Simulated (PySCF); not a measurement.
# What settings do to a single point of [Gd(NO2)]2+

The sound run of [Gd(NO2)]2+ (singlet in the valence; each metal's 4f electrons, 7 of them, lie in its core potential, out of spins and levels) uses PySCF 2.14.0, RKS BP86, Gd lcecp-1-SVP with ECP53, O def2-SVP, N def2-SVP; non-relativistic Hamiltonian with scalar-relativistic core potentials where named; density fitting; no spin-orbit coupling, grid (50, 194), threshold 1e-8 Eh and 55 cycles, at the relaxed geometry:

```xyz
4

Gd    0.0000    0.0000   -0.3452
O     1.0613    0.0000    1.5949
O    -1.0613    0.0000    1.5949
N     0.0000    0.0000    2.3420
```

There Gd1 has a Mulliken charge of 1.98 e and the dipole about the centre of mass is 5.68 D. Each run below changes one thing and starts from free metal ions and neutral atoms unless it says otherwise; with 55 cycles, smearing, a level shift and second-order steps follow where DIIS fails, and their cycles count. Energy shifts count from the sound run. On f atoms grids over 110 angular points are at least (60, 302).

```json
{"change": "spin (2S) set to 1, limit 61 cycles", "outcome": "refused", "cycles": "–", "energy shift (eV)": "–", "largest force component (eV/Å)": "–", "charge on Gd1 (e)": "–", "dipole about the centre of mass (D)": "–"}
{"change": "threshold 0.0001", "outcome": "converged", "cycles": "8", "energy shift (eV)": "0.0003", "largest force component (eV/Å)": "0.02", "charge on Gd1 (e)": "1.98", "dipole about the centre of mass (D)": "5.73"}
```

(1) One further run converged with energy shift (eV) 1.49, largest force component (eV/Å) 5.14, charge on Gd1 (e) 2.03, dipole about the centre of mass (D) 6.42. Which change was it?
A. charge changed by +5, spin kept, limit 100 cycles
B. all coordinates × 1.12
C. grid (99, 590)

(2) And the other changes listed?

Forces carry noise of the integration grid, about 0.01 to 0.03 eV/Å.

An lcecp potential fixes the number of 4f electrons, so in runs with it no electron can move into or out of that shell.

Results:

(1) B.

(2) 
```json
{"change": "charge changed by +5, spin kept, limit 100 cycles", "outcome": "refused", "cycles": "–", "energy shift (eV)": "–", "largest force component (eV/Å)": "–", "charge on Gd1 (e)": "–", "dipole about the centre of mass (D)": "–"}
{"change": "grid (99, 590)", "outcome": "converged", "cycles": "11", "energy shift (eV)": "-0.0017", "largest force component (eV/Å)": "0.01", "charge on Gd1 (e)": "1.98", "dipole about the centre of mass (D)": "5.68"}
```

Run times: 5 of the runs behind this (PySCF; inputs of 4 atoms) needed 2.3 to 15 s of wall time each (median 4.7 s), on 2 threads of Arm Neoverse V1. The hosts were shared, so the times are rough.
